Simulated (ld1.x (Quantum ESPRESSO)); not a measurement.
## An all-electron radial function and its pseudo partner (Fr)

Columns: radius, all-electron u(r) and pseudo u(r) of the 6p shell (level -17.41 eV) of francium in the configuration [Xe] 4f14 5d10 6s2 6p6 6d0 7s0 7p0; PBE, scalar-relativistic, TM semilocal scheme, ld1.x (Quantum ESPRESSO) 7.5.

```tsv
r (bohr)	all-electron	pseudo
0.185	0.0086	0.0154
0.370	0.1503	0.0605
0.555	-0.2965	0.1317
0.740	-0.3705	0.2235
0.925	-0.1388	0.3287
1.110	0.1713	0.4385
1.295	0.4374	0.5433
1.480	0.6226	0.6336
1.665	0.7300	0.7010
1.850	0.7746	0.7397
2.035	0.7738	0.7481
2.220	0.7424	0.7285
2.405	0.6923	0.6867
2.590	0.6321	0.6306
2.775	0.5679	0.5678
2.960	0.5040	0.5040
3.145	0.4430	0.4430
3.330	0.3863	0.3863
3.515	0.3348	0.3348
3.700	0.2888	0.2888
3.885	0.2480	0.2480
4.070	0.2123	0.2123
4.255	0.1811	0.1811
4.440	0.1540	0.1540
4.625	0.1306	0.1306
4.810	0.1105	0.1105
```

Problem. How many radial nodes do the two functions have?

Solution. The all-electron 6p function has n − l − 1 = 4 (the table is too coarse to show those close to the nucleus); the pseudo-wave has 0, since the states of the same l below it are removed with the core.

Problem. At about which radius was the pseudo-wave matched?

Solution. 3.10 bohr. The columns agree to 0.0005 from 2.77 bohr on; several derivatives are matched, so the curves merge somewhat inside the radius.

Problem. Where does each function peak?

Solution. Outermost all-electron maximum near 1.85 bohr, pseudo maximum near 2.04 bohr (to the table’s step).

Problem. Is the pseudo-wave norm-conserving?

Solution. Yes: the TM semilocal scheme keeps the norm inside the radius equal to the all-electron one, which fixes the energy derivative of the logarithmic derivative at the level.

Timing: the calculation behind this needed 2.8 s (wall time) on one thread (processor not recorded).
